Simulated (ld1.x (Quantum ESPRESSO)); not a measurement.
# Debugging a pseudopotential input (Ba, ld1.x (Quantum ESPRESSO) 7.5)

Command:

```bash
ld1.x < Ba.in > Ba.out
```

Input:

```
&input
   title='Ba', zed=56., rel=1, dft='BLYP', iswitch=3,
   config='[Xe] 5d0 6s1 6p1',
   nld=3, rlderiv=4.75, eminld=-5.0, emaxld=5.0, deld=0.02
 /
 &inputp
   pseudotype=3, tm=.true., lloc=-1, rcloc=3.00,
   nlcc=.true., new_core_ps=.true., rcore=2.50,
   which_augfun='PSQ', rmatch_augfun_nc=.true.,
   file_pseudopw='Ba.UPF', file_wfcaegen='ae.wfc', file_wfcncgen='nc.wfc', file_beta='beta', file_chi='chi', file_wfcusgen='us.wfc'
 /
6
7S  1  0   2.00   0.00  2.80  3.30  0.0
6S  2  0   1.00   0.00  2.80  3.30  0.0
5P  2  1   6.00   0.00  3.20  3.85  0.0
6P  3  1   1.00   0.00  3.20  3.85  0.0
5D  3  2   0.00   0.00  3.60  4.40  0.0
5D  3  2   0.00   0.35  3.60  4.40  0.0
 &test
   configts(1)='5s2 5p6 5d0 6s1 6p1'
 /
```

This is an input that runs to its end, with one change: label 5S replaced by a shell that config does not hold. The unchanged file is no sound one. The ghost test of this file was not conclusive. Its overlap operator is not positive definite in a basis up to 400 Ry (lowest eigenvalue s -0.01, p -3.79, d -17.87), so the file is unfit for use: the generalised eigenproblem breaks down once the basis is large enough, and its test numbers describe a broken file.

How does the run end?

The program refuses the input: "ld1_setup: no all electron for this ps".

```
Program LD1 v.7.5

 %%%%%%%%%%%%%%%%%%%%%%%%%%%%%%%%%%%%%%%%%%%%%%%%%%%%%%%%%%%%%%%%%%%%%%%%%%%%%%
     Error in routine ld1_setup (1):
     no all electron for this ps
 %%%%%%%%%%%%%%%%%%%%%%%%%%%%%%%%%%%%%%%%%%%%%%%%%%%%%%%%%%%%%%%%%%%%%%%%%%%%%%

     stopping ...
```
